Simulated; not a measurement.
Reaction (redistribution): `[Cl][GeH2][GeH3]` + `C[O][GeH3]` → `[GeH3][GeH3]` + `C[O][GeH2][Cl]`

Program: an electronic-structure code. Geometries: PBE0-D4/def2-TZVP. ΔE: electronic, gas phase. CCSD(T)/CBS adds triple-zeta CCSD(T) − MP2 to the extrapolated MP2 energy (def2 sets, frozen cores). DFT in def2-TZVPP. For Ge outer-core shells are correlated without core-valence functions, which leaves a few kJ/mol of doubt a bond. Scalar relativity is left out up to krypton. Each species was taken in one conformer, which may not be the lowest.

`[Cl][GeH2][GeH3]`:

Z-matrix (Å, degrees):
```
Ge
Ge 1 2.422
Cl 1 2.167 2 106.9
H 1 1.537 2 113.6 3 -116.7
H 1 1.537 2 113.6 3 116.7
H 2 1.537 1 109.7 3 179.8
H 2 1.534 1 109.1 3 59.9
H 2 1.534 1 109.1 3 -60.2
```

`C[O][GeH3]`:

Cartesian coordinates in Å:
```
C -1.358 0.177 -0.094
O -0.254 -0.383 -0.759
Ge 1.345 -0.223 0.007
H -2.249 -0.012 -0.698
H -1.258 1.263 0.036
H -1.518 -0.272 0.896
H 1.673 1.275 0.171
H 2.312 -0.923 -0.950
H 1.307 -0.901 1.391
```

`[GeH3][GeH3]`:

Z-matrix (Å, degrees):
```
Ge
Ge 1 2.420
H 1 1.537 2 110.3
H 1 1.537 2 110.4 3 120.0
H 1 1.537 2 110.3 3 -120.0
H 2 1.537 1 110.4 3 -179.4
H 2 1.537 1 110.3 3 -59.4
H 2 1.537 1 110.3 3 60.6
```

`C[O][GeH2][Cl]`:

Z-matrix (Å, degrees):
```
C
O 1 1.410
H 1 1.092 2 107.7
H 1 1.098 2 112.2 3 118.8
H 1 1.098 2 112.2 3 -118.8
Ge 2 1.768 1 117.7 3 -179.8
Cl 6 2.135 2 104.6 1 178.9
H 6 1.537 2 110.2 1 62.0
H 6 1.537 2 110.3 1 -64.4
```

```json
{"species": "`[Cl][GeH2][GeH3]`", "LC-ωPBE energy (Eh)": "-4616.60127"}
{"species": "`C[O][GeH3]`", "LC-ωPBE energy (Eh)": "-2193.64822"}
{"species": "`[GeH3][GeH3]`", "LC-ωPBE energy (Eh)": "-4157.06661"}
{"species": "`C[O][GeH2][Cl]`", "LC-ωPBE energy (Eh)": "-2653.18563"}
```

Q: Work out ΔE.

A: ΔE = (-4157.06661) + (-2653.18563) − (-4616.60127) − (-2193.64822) = -0.00275 Eh = -7.2 kJ/mol. CCSD(T)/CBS gives -7.3 kJ/mol.

Largest T1 diagnostic among the species: 0.012.

Leaving LDA and LC-ωPBE aside and taking each functional with its dispersion term where it has one, the values, not all of them listed here, spread over 4.6 kJ/mol, from r2SCAN0-D4 to BLYP-D4.

Wall-clock times of runs on species here (8 to 9 atoms): BLYP-D4/def2-TZVPP single point (4 runs), 1.2 to 1.7 s each; LC-wPBE/def2-TZVPP single point (3 runs), 1.8 to 2.3 s each; PBE0-D4/def2-TZVP relaxation (4 runs), 9.5 to 17 s each; PBE0-D4/def2-TZVP vibrational analysis (4 runs), 64 s to 1.8 min each. They ran on 2 to 4 threads of AMD EPYC 7B13 or Arm Neoverse V1 (where recorded). Some hosts were shared, and the program was a development build.
